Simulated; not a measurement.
Program: an electronic-structure code. Geometries: PBE0-D4/def2-TZVP. ΔE: electronic, gas phase. CCSD(T)/CBS adds triple-zeta CCSD(T) − MP2 to the extrapolated MP2 energy (def2 sets, frozen cores). Elements past krypton have def2 core potentials. For Sb outer-core shells are correlated without core-valence functions, which leaves a few kJ/mol of doubt a bond. One conformer a species, not always the lowest.

`[CH3][SbH][CH2]S` + `CCNCN` → `[CH3][SbH][CH2]N` + `CCNCS`  (formal exchange of groups at the Sb–C bond)

```
           species  CCSD/def2-TZVPP energy (Eh)
`[CH3][SbH][CH2]S`                   -717.55628
           `CCNCN`                   -229.40644
`[CH3][SbH][CH2]N`                   -375.08967
           `CCNCS`                   -571.86583
```

Task: Work out ΔE.

Result: ΔE = (-375.08967) + (-571.86583) − (-717.55628) − (-229.40644) = 0.00722 Eh = +0.20 eV. CCSD(T)/CBS gives +0.20 eV.

Largest T1 diagnostic among the species: 0.012.

From PBE to PBE0 (25 % exact exchange), in def2-TZVPP and without D4, ΔE moves by +0.04 eV.

Wall-clock times of runs on species here (11 to 15 atoms): PBE0-D4/def2-TZVPP single point (4 runs), 3.1 to 4 s each; CCSD(T)/def2-TZVPP single point (4 runs), 3.2 to 14 min each. They ran on 4 threads of Arm Neoverse V1 or Arm Neoverse V2. The hosts were shared with other jobs. The program was a development build.
